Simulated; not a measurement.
Reactions of `[CH3][GeH]([CH3])[Cl]`.

Isolated molecules relaxed with PBE0-D4/def2-TZVP; ΔE leaves out vibrations. CBS: MP2 limit from def2 TZ/QZ plus the TZ coupled-cluster correction, frozen cores. This one scheme is used for every species, atoms too. No spin–orbit coupling; open shells (•) take unrestricted orbitals. Spin–orbit coupling would lower the free atoms: a little for C, Cl; clearly for Ge. Bonds to Ge are less sure, by a few kJ/mol each and by 10 to 20 or more in all where they break to atoms, as the def2 sets lack core-valence functions. Scalar relativity is left out up to krypton. Each species was taken in one conformer, which may not be the lowest.

Problem. Order these by ΔE at CCSD(T)/CBS, lowest first. (An estimate is asked.)
A. `[CH3][GeH]([CH3])[Cl]` + `CC(C)[NH][Al]([F])[F]` → `CC(C)[NH][Ge]([CH3])([CH3])[Cl]` + `[F][AlH][F]`
B. `[CH3][GeH]([CH3])[Cl]` + `O=C(O)C(F)(F)F` → `COC(=O)C(F)(F)F` + `[CH3][GeH2][Cl]`
C. `[CH3][GeH]([CH3])[Cl]` + `C[NH][GeH2][F]` → `[CH3][Ge]([CH3])([CH3])[Cl]` + `[NH2][GeH2][F]`
D. `[CH3][GeH]([CH3])[Cl]` + H₂ → `[CH3][GeH2][Cl]` + CH₄
E. `[CH3][GeH]([CH3])[Cl]` + `OBBS` → `[CH3][GeH]([SH])[Cl]` + `CBBO`
F. `[CH3][GeH]([CH3])[Cl]` → `[CH3]`• + `[CH3][GeH][Cl]`•
G. `[CH3][GeH]([CH3])[Cl]` + `C1COC1` → `[CH3][GeH2][CH3]` + `ClC1CCO1`
H. `[CH3][GeH]([CH3])[Cl]` → 2 C• + Cl• + Ge• + 7 H•

Solution. C (-81.7 kJ/mol), D (-26.3 kJ/mol), E (+47.0 kJ/mol), A (+57.1 kJ/mol), B (+78.2 kJ/mol), G (+123.5 kJ/mol), F (+364.9 kJ/mol), H (+3835.0 kJ/mol).

Largest T1 diagnostic: 0.016, for `OBBS`.

Wall times of runs on species here (2 to 22 atoms): PBE0-D4/def2-TZVP relaxation (20 runs), 0.15 s to 1.7 min each on 2 to 6 threads, plus one NVIDIA H100 GPU for 5 of the runs; PBE0-D4/def2-TZVP vibrational analysis (18 runs), 0.15 s to 4.2 min each on 2 to 4 threads, plus one NVIDIA H100 GPU for 3 of the runs. They ran on various AMD EPYC, Arm Neoverse and Intel Xeon processors (where recorded). Some hosts and some GPUs were shared, so the times are rough. The program was a development build.
